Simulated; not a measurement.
Reactions of CH$_{6}$HfO$_{3}$Se, SMILES `C[O][Hf]([OH])([OH])[SeH]`.

Computed with an electronic-structure code on PBE0-D4/def2-TZVP structures; ΔE is electronic, products minus reactants. CBS: MP2 limit from def2 TZ/QZ plus the TZ coupled-cluster correction, frozen cores. This one scheme is used for every species. Functionals use def2-TZVPP. def2 core potentials past Kr. For Hf, Se outer-core shells are correlated without core-valence functions, which leaves a few kJ/mol of doubt a bond. Scalar relativity is left out up to krypton. Each species was taken in one conformer, which may not be the lowest.

| reaction | ωB97X-V (kJ/mol) | r2SCAN-D4 (kJ/mol) | MP2/CBS(def2) (kJ/mol) |
| --- | --- | --- | --- |
| `C[O][Hf]([OH])([OH])[SeH]` + CH₃OH → `C[O][Hf]([OH])([SeH])[O]C` + H₂O | -8 | -10 | -14 |
| `C[O][Hf]([OH])([OH])[SeH]` + NH₃ → `C[O][Hf]([NH2])([OH])[OH]` + H₂Se | 51 | 56 | 62 |
| `C[O][Hf]([OH])([OH])[SeH]` + CH₃SH → `C[O][Hf]([OH])([OH])[S]C` + H₂Se | 20 | 18 | 22 |
| `C[O][Hf]([OH])([OH])[SeH]` + H₂Se → `[OH][Hf]([OH])([SeH])[SeH]` + CH₃OH | 39 | 33 | 27 |

(1) Give the CCSD(T)/CBS values in the same order. (Estimate.)

Largest T1 diagnostic: 0.015, for `C[O][Hf]([OH])([OH])[S]C`.

Results:

(1) The program gave: -13, 57, 21, 31 kJ/mol.

Wall-clock times of runs on species here: PBE0-D4/def2-TZVP relaxation (10 runs), 0.8 to 94 s each. They ran on 2 to 4 threads of AMD EPYC 7R13 or Intel Xeon 6975P-C (where recorded), plus one NVIDIA H100 GPU for 5 of the runs. Some shared hosts and GPUs; development build.
